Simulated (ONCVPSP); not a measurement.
**Pseudopotential generation for Hf (Z = 72): ONCV, Wu-Cohen, scalar-relativistic.**

Input for ONCVPSP 4.0.1:

```
# ATOM AND REFERENCE CONFIGURATION
# atsym  z   nc   nv     iexc    psfile
  Hf 72.00   12    2  -118130      upf
#
#   n    l    f
    1    0    2.00
    2    0    2.00
    2    1    6.00
    3    0    2.00
    3    1    6.00
    3    2   10.00
    4    0    2.00
    4    1    6.00
    4    2   10.00
    4    3   14.00
    5    0    2.00
    5    1    6.00
    5    2    2.00
    6    0    1.00
#
# PSEUDOPOTENTIAL AND OPTIMIZATION
# lmax
    2
#
#   l,   rc,      ep,       ncon, nbas, qcut
    0    2.35    0.00    4    7    2.40
    1    3.00    0.22    3    7    2.20
    2    2.75    0.00    5   10    5.50
#
# LOCAL POTENTIAL
# lloc, lpopt,  rc(5),   dvloc0
    4    5    2.00    0.00
#
# VANDERBILT-KLEINMAN-BYLANDER PROJECTORs
# l, nproj, debl
    0    1    1.80
    1    1    2.00
    2    2    2.70
#
# MODEL CORE CHARGE
# icmod, fcfact, rcfact
    3    1.75    1.25
#
# LOG DERIVATIVE ANALYSIS
# epsh1, epsh2, depsh
   -2.00    5.00    0.02
#
# OUTPUT GRID
# rlmax, drl
    6.00    0.01
#
# TEST CONFIGURATIONS
# ncnf
    4
# nvcnf
#   n    l    f
    2
    5    2    2.00
    6    0    2.00
#
    2
    5    2    2.00
    6    0    0.00
#
    2
    5    2    1.00
    6    0    0.00
#
    3
    5    2    2.00
    6    0    0.00
    6    1    1.00
#
```

Command:

```bash
oncvpsp.x < Hf.dat > Hf.out
```

Resulting log (shortened: citation, most of the input echo, consistency checks and plot data are left out):

```
ONCVPSP  (Optimized Norm-Conservinng Vanderbilt PSeudopotential)
scalar-relativistic version 4.0.1

#   n    l    f        energy (Ha)
    1    0    2.00    -2.3993441E+03
    2    0    2.00    -4.1053679E+02
    2    1    6.00    -3.6053002E+02
    3    0    2.00    -9.3732686E+01
    3    1    6.00    -7.8794932E+01
    3    2   10.00    -6.1108379E+01
    4    0    2.00    -1.9081128E+01
    4    1    6.00    -1.4180376E+01
    4    2   10.00    -7.8475046E+00
    4    3   14.00    -8.7428695E-01
    5    0    2.00    -2.7184896E+00
    5    1    6.00    -1.5632931E+00
    5    2    2.00    -3.4016988E-01
    6    0    1.00    -4.0466383E-01

Reference configufation results
  iterations    39
  all-electron total energy (Ha)   -1.50768182D+04

Begin loop to  construct optimized pseudo wave functions
and semi-local pseudopoentials for all angular momenta

Calculating optimized projector #   1

 for l=   0

    Fraction of norm inside rc  0.214040
    Optimizing pswf for qcut=   2.40 a_B^-1,  ecut=   2.87 Ha
    Residual kinetic energy error=  1.46D-03 Ha

    Energy error per electron        Cutoff
         Ha          eV             Ha
         0.01000     0.27211        1.75
         0.00100     0.02721        5.61
         0.00010     0.00272       20.81
         0.00001     0.00027       29.01

WARNING wellstate: moderately localized bound state found for n= 6 l=  1
WARNING scattering state with energy  0.05000000
WARNING will be used for the first projector

   Wellstate for l =  1  n =  7
     eigenvalue =   0.0500
     asymptotic potential =   0.5500
     half-point radius = 10.1206

Calculating optimized projector #   1

 for l=   1

    Fraction of norm inside rc  0.140450
    Optimizing pswf for qcut=   2.20 a_B^-1,  ecut=   2.41 Ha
    Residual kinetic energy error=  1.05D-03 Ha

    Energy error per electron        Cutoff
         Ha          eV             Ha
         0.01000     0.27211        0.97
         0.00100     0.02721        2.51
         0.00010     0.00272        9.36
         0.00001     0.00027       18.13

   Wellstate for l =  2  n =  8
     eigenvalue =   2.3598
     asymptotic potential =   2.8598
     half-point radius =  4.8085

Calculating optimized projector #   1

 for l=   2

    Fraction of norm inside rc  0.738634
    Optimizing pswf for qcut=   5.50 a_B^-1,  ecut=  15.14 Ha
    Residual kinetic energy error=  1.71D-06 Ha

    Energy error per electron        Cutoff
         Ha          eV             Ha
         0.01000     0.27211        7.97
         0.00100     0.02721       10.44
         0.00010     0.00272       12.45
         0.00001     0.00027       13.95

Calculating optimized projector #   2

 for l=   2

    Fraction of norm inside rc  0.185782
    Optimizing pswf for qcut=   5.50 a_B^-1,  ecut=  15.14 Ha
    Residual kinetic energy error=  3.22D-05 Ha

    Energy error per electron        Cutoff
         Ha          eV             Ha
         0.01000     0.27211       10.08
         0.00100     0.02721       12.50
         0.00010     0.00272       14.24
         0.00001     0.00027       22.41

Construct Vanderbilt / Kleinmman-Bylander projectors

B matrix Hermiticity error, ll=   2
   1   2    1.3152E-04

  Orthonormal projector coefficients -6.3209E-01 -1.9296E-01

Model core correction analysis
  based on d2Exc/dn_idn_j

d2excae - all-electron derivatives

   -2.142568D-02   -2.110376D-02
   -2.108735D-02   -3.808609D-02

d2excps - pseudofunction derivatives with no core correction

   -4.743187D-02   -2.660839D-02
   -2.659900D-02   -3.784502D-02

rms 2nd derivative error    1.357441E-02

rmatch, rhocmatch    2.2088    0.2379

Teter function model core charge with specified parameters

d2excps - pseudofunction derivatives with core correction

   -3.965596D-02   -2.454222D-02
   -2.452509D-02   -3.734653D-02

rms 2nd derivative error    9.441015E-03

Pseudoatom total energy   -2.514666

Diagnostic tests using Vanderbilt-Kleinman-Bylander pseudopotentials
  1 or more projectors used as specified by nproj input data

   l    rcore       rmatch      e in        delta e   norm test  slope test

   0   2.3590571   2.4306832  -0.4046638   0.0000001   1.0000020   0.9999963

   1   3.0147803   3.1063156   0.0500000   0.0000506   0.9998144   0.9998144

   2   2.7560428   2.8397222  -0.3401699  -0.0000008   1.0000511   1.0000533
   2   2.7560428   2.8397222   2.3598301   0.0000058   1.0000813   1.0000813

 Testing for bound ghosts
   n   l    E NL Schr. Eq   E Basis Diag.   E Cutoff

       0                       -1.459234     22.25  WARNING - GHOST(-)
   1   0       -0.404664       -0.400711     22.25

       1                       -0.234402     16.92  WARNING - GHOST(-)

   3   2       -0.340171       -0.339951     72.99

 Testing for highly-localized positive-energy ghosts
       l    <radius>/rc     E Basis Diag.   E Cutoff

       1        0.376097        0.080513     16.92  WARNING - GHOST(+)

Test configuration 0

   n   l     f        eae           eps        diff
   1   0  2.0000-2399.34410390
   2   0  2.0000 -410.53679013
   2   1  6.0000 -360.53002340
   3   0  2.0000  -93.73268621
   3   1  6.0000  -78.79493190
   3   2 10.0000  -61.10837875
   4   0  2.0000  -19.08112775
   4   1  6.0000  -14.18037581
   4   2 10.0000   -7.84750465
   4   3 14.0000   -0.87428695
   5   0  2.0000   -2.71848961
   5   1  6.0000   -1.56329315
   5   2  2.0000   -0.34016988   -0.34017065   -7.76D-07
   6   0  1.0000   -0.40466383   -0.40466371    1.12D-07

    Total energies and differences
      AE_ref= -1.50768182D+04  AE_tst= -1.50768182D+04  dif=  0.00D+00
      PS_ref= -2.51466632D+00  PS_tst= -2.51466632D+00  dif= -1.33D-15
      PSP excitation error=  1.33D-15

Test configuration 1

   n   l     f        eae           eps        diff
   1   0  2.0000-2399.08627526
   2   0  2.0000 -410.28055140
   2   1  6.0000 -360.27371934
   3   0  2.0000  -93.47650597
   3   1  6.0000  -78.53874732
   3   2 10.0000  -60.85227081
   4   0  2.0000  -18.82490979
   4   1  6.0000  -13.92417864
   4   2 10.0000   -7.59140116
   4   3 14.0000   -0.61830905
   5   0  2.0000   -2.46255624
   5   1  6.0000   -1.30695751
   5   2  2.0000   -0.09976796   -0.09926940    4.99D-04
   6   0  2.0000   -0.18898827   -0.18820733    7.81D-04

    Total energies and differences
      AE_ref= -1.50768182D+04  AE_tst= -1.50771130D+04  dif= -2.95D-01
      PS_ref= -2.51466632D+00  PS_tst= -2.80901675D+00  dif= -2.94D-01
      PSP excitation error= -4.42D-04

Test configuration 2

   n   l     f        eae           eps        diff
   1   0  2.0000-2399.64554270
   2   0  2.0000 -410.83599396
   2   1  6.0000 -360.82933356
   3   0  2.0000  -94.03137984
   3   1  6.0000  -79.09363576
   3   2 10.0000  -61.40703597
   4   0  2.0000  -19.37995758
   4   1  6.0000  -14.47922327
   4   2 10.0000   -8.14628438
   4   3 14.0000   -1.17281463
   5   0  2.0000   -3.01697656
   5   1  6.0000   -1.86095025
   5   2  2.0000   -0.61293697   -0.61402003   -1.08D-03

    Total energies and differences
      AE_ref= -1.50768182D+04  AE_tst= -1.50762989D+04  dif=  5.19D-01
      PS_ref= -2.51466632D+00  PS_tst= -1.99485600D+00  dif=  5.20D-01
      PSP excitation error= -5.23D-04

Test configuration 3

psatom: WARNING lschvkbb convergence error n,l,iter=   1   0  34
ea(ii),et,emin,emax -7.176561E-01 -7.286918E-01 -7.286918E-01 -7.286918E-01
run_config: WARNING for fully non-local PS atom, stg. 1
 WARNING no output for configuration 4

Test configuration 4

psatom: WARNING lschvkbb convergence error n,l,iter=   2   1   2
ea(ii),et,emin,emax -4.338929E-01 -4.772822E-01 -4.772822E-01 -4.772822E-01
run_config: WARNING for fully non-local PS atom, stg. 2
 WARNING no output for configuration 5
```

Note: ghosts flagged at negative energy: s at -39.7 eV (a further GHOST(-) flag falls on a real empty level of the atom); GHOST(+) flagged for p at 2.19 eV. A true bound ghost makes a file unfit for plane-wave use.

The run took about 6 s on one core of a shared server CPU.
